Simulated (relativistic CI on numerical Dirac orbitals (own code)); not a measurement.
## Hyperfine structure of Pa⁴¹⁺, mass number 231

Method of calculation: Dirac-Coulomb-Breit CI, separate exchange-only KLI orbitals for each configuration, model QED (radiative potential, 1s self-energy scaled to tabulated hydrogen-like ionisation energies), unscaled Slater integrals (own radial code, finite nucleus).

Configuration list (outside the closed core [Ar] 3d10): 4s2 4p6 4d10 4f4, 4s2 4p6 4d10 4f3 5s, 4s2 4p5 4d10 4f5, 4s2 4p6 4d10 4f2 5s2, 4s 4p6 4d10 4f5, 4s2 4p6 4d10 4f2 5s 5p, 4s2 4p6 4d10 4f3 5d, 4s2 4p6 4d10 4f2 5p2, 4s2 4p6 4d9 4f3 5s2, 4s2 4p6 4d10 4f3 6s. Levels of other configurations are missing.

Nuclear spin I = 3/2, μ = 1.99 μN, Q = -1.72 b (tables of Stone and Pyykkö). The electronic factors are computed for point nuclear moments, without core polarisation or the Bohr-Weisskopf and QED corrections.

```csv
Level,E (eV),A (MHz),B (MHz)
4s2 4p6 4d10 4f4 5I_4,0.0000,15600,12600
4s2 4p6 4d10 4f4 5I_5,9.6465,12240,9260
4s2 4p6 4d10 4f4 5F_1,14.4633,27890,-2820
```

Levels with J = 0, under 50 % of one LS term, or S terms without an open s electron are left out. Small factors come from cancelling terms and can be off by tens of per cent or more.

At this charge energies of transitions that change n are usually good to better than 1 %, and those within a shell (Δn = 0) to a few per cent.

Give the hyperfine levels of 4s2 4p6 4d10 4f4 5I_4 relative to its centre of gravity.

With K = F(F + 1) − I(I + 1) − J(J + 1), E = AK/2 + B[¾K(K + 1) − I(I + 1)J(J + 1)]/[2I(2I − 1)J(2J − 1)]: F = 5/2: -110900, F = 7/2: -64880, F = 9/2: 2310, F = 11/2: 96760 MHz.

LS names give the leading component of a level, which can be under half, so a name can repeat, a term be missing and a line seem to break the LS rules.

The run behind this took 3 s (wall time) on one thread (processor not recorded).
